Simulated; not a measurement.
Fm XXXVI, 65 electrons, occupied as [Kr] 4d10 4f14 5s2 5p3.

Calculated with a radial shooting solver on a logarithmic mesh with Libxc functionals: non-relativistic Kohn-Sham, PBE, spin-polarised, spherical densities, point nucleus; open shells are filled with parallel spins first (spin-orbit coupling, left out, can overturn this in heavy ions); relativity is left out, which matters for an element this heavy.

Energy parts (eV):
total: -835847.43
kinetic: 835736.39
electron-nucleus: -1908082.56
Hartree: 248854.89
exchange-correlation: -12356.15

Orbitals (lengths in bohr, moments of r in powers of bohr; r(max) is where P^2 peaks; r(90%) holds 90 % of the orbital's charge):
[
 {"orbital": "1s up", "occ.": "1", "eigenvalue (eV)": "-120577.4", "<r>": "0.01511", "r(90%)": "0.0268", "r(max)": "0.01004"},
 {"orbital": "1s down", "occ.": "1", "eigenvalue (eV)": "-120576.2", "<r>": "0.01511", "r(90%)": "0.0268", "r(max)": "0.01004"},
 {"orbital": "2s up", "occ.": "1", "eigenvalue (eV)": "-22184.01", "<r>": "0.06303", "r(90%)": "0.0964", "r(max)": "0.05418"},
 {"orbital": "2s down", "occ.": "1", "eigenvalue (eV)": "-22183.46", "<r>": "0.06303", "r(90%)": "0.0964", "r(max)": "0.05418"},
 {"orbital": "2p up", "occ.": "3", "eigenvalue (eV)": "-21560.58", "<r>": "0.05310", "r(90%)": "0.0855", "r(max)": "0.04188"},
 {"orbital": "2p down", "occ.": "3", "eigenvalue (eV)": "-21559.63", "<r>": "0.05310", "r(90%)": "0.0855", "r(max)": "0.04188"},
 {"orbital": "3s up", "occ.": "1", "eigenvalue (eV)": "-6542.533", "<r>": "0.1557", "r(90%)": "0.226", "r(max)": "0.1455"},
 {"orbital": "3s down", "occ.": "1", "eigenvalue (eV)": "-6541.874", "<r>": "0.1557", "r(90%)": "0.226", "r(max)": "0.1455"},
 {"orbital": "3p up", "occ.": "3", "eigenvalue (eV)": "-6232.682", "<r>": "0.1473", "r(90%)": "0.219", "r(max)": "0.1361"},
 {"orbital": "3p down", "occ.": "3", "eigenvalue (eV)": "-6231.852", "<r>": "0.1473", "r(90%)": "0.219", "r(max)": "0.1361"},
 {"orbital": "3d up", "occ.": "5", "eigenvalue (eV)": "-5655.027", "<r>": "0.1271", "r(90%)": "0.195", "r(max)": "0.1056"},
 {"orbital": "3d down", "occ.": "5", "eigenvalue (eV)": "-5654.219", "<r>": "0.1271", "r(90%)": "0.195", "r(max)": "0.1056"},
 {"orbital": "4s up", "occ.": "1", "eigenvalue (eV)": "-2479.266", "<r>": "0.3240", "r(90%)": "0.459", "r(max)": "0.3122"},
 {"orbital": "4s down", "occ.": "1", "eigenvalue (eV)": "-2477.824", "<r>": "0.3238", "r(90%)": "0.459", "r(max)": "0.3122"},
 {"orbital": "4p up", "occ.": "3", "eigenvalue (eV)": "-2331.349", "<r>": "0.3214", "r(90%)": "0.460", "r(max)": "0.3078"},
 {"orbital": "4p down", "occ.": "3", "eigenvalue (eV)": "-2329.805", "<r>": "0.3212", "r(90%)": "0.460", "r(max)": "0.3079"},
 {"orbital": "4d up", "occ.": "5", "eigenvalue (eV)": "-2055.174", "<r>": "0.3133", "r(90%)": "0.459", "r(max)": "0.2935"},
 {"orbital": "4d down", "occ.": "5", "eigenvalue (eV)": "-2053.597", "<r>": "0.3130", "r(90%)": "0.458", "r(max)": "0.2936"},
 {"orbital": "4f up", "occ.": "7", "eigenvalue (eV)": "-1671.249", "<r>": "0.2917", "r(90%)": "0.442", "r(max)": "0.2433"},
 {"orbital": "4f down", "occ.": "7", "eigenvalue (eV)": "-1669.767", "<r>": "0.2913", "r(90%)": "0.441", "r(max)": "0.2433"},
 {"orbital": "5s up", "occ.": "1", "eigenvalue (eV)": "-1255.908", "<r>": "0.5964", "r(90%)": "0.826", "r(max)": "0.5969"},
 {"orbital": "5s down", "occ.": "1", "eigenvalue (eV)": "-1247.200", "<r>": "0.5963", "r(90%)": "0.827", "r(max)": "0.5958"},
 {"orbital": "5p up", "occ.": "3", "eigenvalue (eV)": "-1188.909", "<r>": "0.6048", "r(90%)": "0.842", "r(max)": "0.6042"},
 {"orbital": "5p down", "occ.": "0", "eigenvalue (eV)": "-1180.238", "<r>": "0.6048", "r(90%)": "0.843", "r(max)": "0.6032"}
]

The highest occupied level is 5p up at -1188.9 eV. Virial ratio -V/T = 2.00013. The electron density at the nucleus is 7.242e+05 e/bohr^3.

The run behind this needed 0.17 s (wall time) on one thread (processor not recorded).
